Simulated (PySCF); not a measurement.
ClH5InN, neutral, multiplicity 1. Atoms are numbered in the order given.

```xyz
8

In     0.4352     0.4550     0.0000
H      0.8699     1.0103     1.5784
H      0.8699     1.0103    -1.5784
Cl    -0.1602    -1.9101     0.0000
N     -1.9258     0.8232     0.0000
H     -2.3163     1.2768    -0.8278
H     -2.3163     1.2768     0.8278
H     -2.2264    -0.1573     0.0000
```
Charge 0, spin multiplicity 1.

The structure is a stationary point at B3LYP-D3(BJ)/def2-SVP. The def2 effective core potentials stand for the cores of In; spin–orbit coupling is left out.

These are ωB97X/def2-TZVPD (PySCF) values and carry that method's errors.

Mulliken values depend strongly on the basis, most of all with diffuse functions as here. ESP charges are fitted to the potential on shells at 1.4 to 2.0 van der Waals radii. Atomic charges (e):

| atom | Mulliken | ESP fit |
|---|---|---|
| In1 | 0.92 | 0.63 |
| H2 | -0.22 | -0.20 |
| H3 | -0.22 | -0.20 |
| Cl4 | -0.59 | -0.44 |
| N5 | -0.75 | -0.74 |
| H6 | 0.29 | 0.33 |
| H7 | 0.29 | 0.33 |
| H8 | 0.29 | 0.28 |
